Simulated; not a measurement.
Consider the ligand exchange at a B–C bond: `BC[SiH2]F` + `[BH2][AlH][OH]` → `B[O][AlH][BH2]` + `C[SiH2]F`.

Computed with an electronic-structure code on PBE0-D4/def2-TZVP structures; ΔE is electronic, products minus reactants. CCSD(T)/CBS is the MP2 limit (def2-TZVPP, def2-QZVPP) plus CCSD(T) − MP2 in def2-TZVPP, frozen cores. Functionals use def2-TZVPP. Each species was taken in one conformer, which may not be the lowest.

CCSD(T)/CBS gives -124.9 kJ/mol.

(1) Another level gave -135.8 kJ/mol. Which?
A. PBE-D4/def2-TZVPP
B. HF/def2-TZVPP
C. r2SCANh-D4/def2-TZVPP
D. BHLYP-D4/def2-TZVPP

Largest T1 diagnostic among the species: 0.014.

Results:

(1) D. BHLYP-D4 -135.8, r2SCANh-D4 -127.3, HF/def2-TZVPP -142.5, PBE-D4 -122.3 kJ/mol.

In def2-TZVPP, CCSD(T) changes the Hartree–Fock value by +15.9 kJ/mol (the triples alone add +1.5 kJ/mol) and MP2 changes it by +17.2 kJ/mol. At CCSD(T), def2-SVP lies −20.8 kJ/mol from the extrapolated value and def2-TZVPP −1.7 kJ/mol. Leaving LDA and LC-ωPBE aside and taking each functional with its dispersion term where it has one, the values, not all of them listed here, spread over 16.0 kJ/mol, from BHLYP-D4 to revPBE-D4.

CCSD(T)/CBS has its own doubt, a few kJ/mol and more with outer-core shells, so smaller differences from it don't rank the levels.

Wall-clock times of runs on species here (7 to 10 atoms): revPBE-D4/def2-TZVPP single point (4 runs), 1.4 to 2 s each; PBE0-D4/def2-TZVP vibrational analysis (4 runs), 46 s to 1.7 min each. They ran on 2 threads of various AMD EPYC and Arm Neoverse processors. The hosts were shared, and the program was a development build.
